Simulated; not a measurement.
Reactions of `[SiH3][BH][GeH2][Cl]`.

Calculated with an electronic-structure code (gas phase, PBE0-D4/def2-TZVP geometries, no zero-point term in ΔE). CCSD(T)/CBS adds triple-zeta CCSD(T) − MP2 to the extrapolated MP2 energy (def2 sets, frozen cores). For Ge outer-core shells are correlated without core-valence functions, which leaves a few kJ/mol of doubt a bond. Scalar relativity is left out up to krypton. Each species was taken in one conformer, which may not be the lowest.

```json
{"reaction": "`[SiH3][BH][GeH2][Cl]` + `C[C@H]1O[Si@H]1F` → `F[Si@@H]1O[C@H]1[SiH3]` + `C[BH][GeH2][Cl]`", "MP2/CBS(def2) (kJ/mol)": "-61"}
{"reaction": "`[SiH3][BH][GeH2][Cl]` + `BCBCC` → `CCBB[SiH3]` + `B[CH2][GeH2][Cl]`", "MP2/CBS(def2) (kJ/mol)": "4"}
{"reaction": "`[SiH3][BH][GeH2][Cl]` + `C[CH2][AlH2]` → `C[CH2][AlH][SiH3]` + `[BH2][GeH2][Cl]`", "MP2/CBS(def2) (kJ/mol)": "-16"}
{"reaction": "`[SiH3][BH][GeH2][Cl]` + `CNCS` → `CNB[SiH3]` + `S[CH2][GeH2][Cl]`", "MP2/CBS(def2) (kJ/mol)": "-230"}
{"reaction": "`[SiH3][BH][GeH2][Cl]` + `N=C[O][AlH2]` → `[AlH2][O]/C=N\\[SiH3]` + `[BH2][GeH2][Cl]`", "MP2/CBS(def2) (kJ/mol)": "-64"}
```

(1) Give the CCSD(T)/CBS values in the same order. (An estimate is asked.)

Largest T1 diagnostic: 0.015, for `N=C[O][AlH2]`.

Results:

(1) Computed: -53, 6, -17, -220, -53 kJ/mol.

Wall-clock times of runs on species here (7 to 15 atoms): PBE0-D4/def2-TZVP relaxation (15 runs), 19 s to 8.1 min each; PBE0-D4/def2-TZVP vibrational analysis (9 runs), 58 s to 11 min each. They ran on 2 to 4 threads of various AMD EPYC, Arm Neoverse and Intel Xeon processors (where recorded). Some hosts were shared, so the times are rough. The program was a development build.
